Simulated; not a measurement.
Reactions of CH5AlF2Ge (`[CH3][Ge]([F])([F])[AlH2]`).

Isolated molecules relaxed with PBE0-D4/def2-TZVP; ΔE leaves out vibrations. CBS: MP2 limit from def2 TZ/QZ plus the TZ coupled-cluster correction, frozen cores. This one scheme is used for every species. Functionals use def2-TZVPP. For Ge outer-core shells are correlated without core-valence functions, which leaves a few kJ/mol of doubt a bond. Scalar relativity is left out up to krypton. One conformer a species, not always the lowest. Close contacts that the SMILES don't draw, and that count in the energies: H···Al 1.95 Å in `CB[NH][AlH2]`; Cl···Al 2.56 Å in `C[CH]([AlH2])[SiH2]Cl`.

| reaction | PBE0-D4 (kJ/mol) | CCSD/CBS(def2) (kJ/mol) | CCSD(T)/CBS(def2) (kJ/mol) |
| --- | --- | --- | --- |
| `[CH3][Ge]([F])([F])[AlH2]` + `C=N` → `C=[N][AlH2]` + `[CH3][GeH]([F])[F]` | -52 | -58 | -57 |
| `[CH3][Ge]([F])([F])[AlH2]` + `COCCCl` → `[AlH2][O]CCCl` + `[CH3][Ge]([CH3])([F])[F]` | -196 | -214 | -213 |
| `[CH3][Ge]([F])([F])[AlH2]` + `N[Si](N)(O)[SiH3]` → `[CH3][Ge]([OH])([F])[F]` + `N[Si](N)([AlH2])[SiH3]` | 94 | 102 | 100 |
| `[CH3][Ge]([F])([F])[AlH2]` + CH₃SH → `C[S][Ge]([CH3])([F])[F]` + `[AlH3]` | -24 | -25 | -27 |
| `[CH3][Ge]([F])([F])[AlH2]` + `CN[SiH3]` → `C[NH][AlH2]` + `[CH3][Ge]([F])([F])[SiH3]` | -47 | -45 | -47 |
| `[CH3][Ge]([F])([F])[AlH2]` + `CBNC` → `[CH3][Ge]([CH3])([F])[F]` + `CB[NH][AlH2]` | -126 | -136 | -138 |
| `[CH3][Ge]([F])([F])[AlH2]` + `CC(C)[SiH2]Cl` → `C[CH]([AlH2])[SiH2]Cl` + `[CH3][Ge]([CH3])([F])[F]` | -47 | -46 | -50 |
| `[CH3][Ge]([F])([F])[AlH2]` + `CSB(C)C` → `C[S][Ge]([CH3])([F])[F]` + `C[B](C)[AlH2]` | 109 | 107 | 108 |
| `[CH3][Ge]([F])([F])[AlH2]` + `CS[SiH2][SiH3]` → `[AlH2][SiH2][SiH3]` + `C[S][Ge]([CH3])([F])[F]` | 9 | 15 | 13 |
| `[CH3][Ge]([F])([F])[AlH2]` + `N[SiH2]F` → `F[SiH2][NH][AlH2]` + `[CH3][GeH]([F])[F]` | -73 | -84 | -84 |

Largest T1 diagnostic: 0.015, for `C=[N][AlH2]`.

Wall-clock times of runs on species here (4 to 14 atoms): PBE0-D4/def2-TZVPP single point (26 runs), 0.35 to 6.5 s each on 2 to 4 threads, plus one NVIDIA H100 GPU for 2 of the runs; CCSD(T)/def2-TZVPP single point (26 runs), 0.85 s to 19 min each on 2 to 4 threads, plus one NVIDIA H100 GPU for 3 of the runs. They ran on various AMD EPYC, Arm Neoverse and Intel Xeon processors (where recorded). Some hosts and some GPUs were shared with other jobs. The program was a development build.
